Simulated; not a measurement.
`C=COB(C)S` + `CSC(F)(F)F` → `C=CCSC(F)(F)F` + `CB(O)S`  (formal exchange of groups at a C–O bond)

Gas-phase electronic energies from the program, PBE0-D4/def2-TZVP geometries. CCSD(T)/CBS adds triple-zeta CCSD(T) − MP2 to the extrapolated MP2 energy (def2 sets, frozen cores). Functionals use def2-TZVPP. B3LYP here is the variant with VWN-RPA as its local correlation; programs differ in this. Each species was taken in one conformer, which may not be the lowest.

| level | ΔE (kcal/mol) | difference from CCSD(T)/CBS |
| --- | --- | --- |
| PBE-D4 | -6.9 | 1.8 |
| r2SCAN-D4 | -6.8 | 1.9 |
| PBE0-D4 | -7.3 | 1.4 |
| B3LYP-D4 | -6.5 | 2.2 |
| ωB97X-V | -7.0 | 1.7 |
| ωB97M-V | -7.5 | 1.2 |
| B2PLYP | -6.9 | 1.8 |
| PBE | -6.3 | 2.4 |
| r2SCAN | -6.7 | 2.0 |
| PBE0 | -6.8 | 1.9 |
| B3LYP | -5.6 | 3.1 |
| HF/def2-TZVPP | -5.9 | 2.8 |
| MP2/def2-TZVPP | -9.5 | -0.8 |
| SCS-MP2/def2-TZVPP | -8.6 | 0.1 |
| CCSD/def2-TZVPP | -8.1 | 0.6 |
| CCSD(T)/def2-TZVPP | -8.3 | 0.4 |
| HF/def2-QZVPP | -5.7 | 3.0 |
| MP2/def2-QZVPP | -9.7 | -1.0 |
| SCS-MP2/def2-QZVPP | -8.8 | -0.1 |
| HF/CBS(def2) | -5.7 | 3.0 |
| MP2/CBS(def2) | -9.9 | -1.2 |
| CCSD/CBS(def2) | -8.5 | 0.2 |
| CCSD(T)/CBS | -8.7 | 0 |

Largest T1 diagnostic among the species: 0.013.

The D4 term adds −0.9 kcal/mol with B3LYP and −0.5 kcal/mol with PBE0; it sums over pairs of atoms, weighted by their polarisabilities, and B3LYP, whose exchange is more repulsive, gets the larger term. In def2-TZVPP, CCSD(T) changes the Hartree–Fock value by −2.4 kcal/mol (the triples alone add −0.2 kcal/mol) and MP2 changes it by −3.6 kcal/mol.

CCSD(T)/CBS has its own doubt, a few kJ/mol and more with outer-core shells, so smaller differences from it don't rank the levels.

Wall-clock times of runs on species here (9 to 13 atoms): PBE-D4/def2-TZVPP single point (4 runs), 1.7 to 2.6 s each on 2 to 4 threads, plus one NVIDIA H100 GPU for one of the runs; PBE0-D4/def2-TZVP vibrational analysis (2 runs), 87 s to 1.9 min each on 2 to 4 threads. They ran on various AMD EPYC and Intel Xeon processors (where recorded). Some hosts and some GPUs were shared, so the times are rough. The program was a development build.
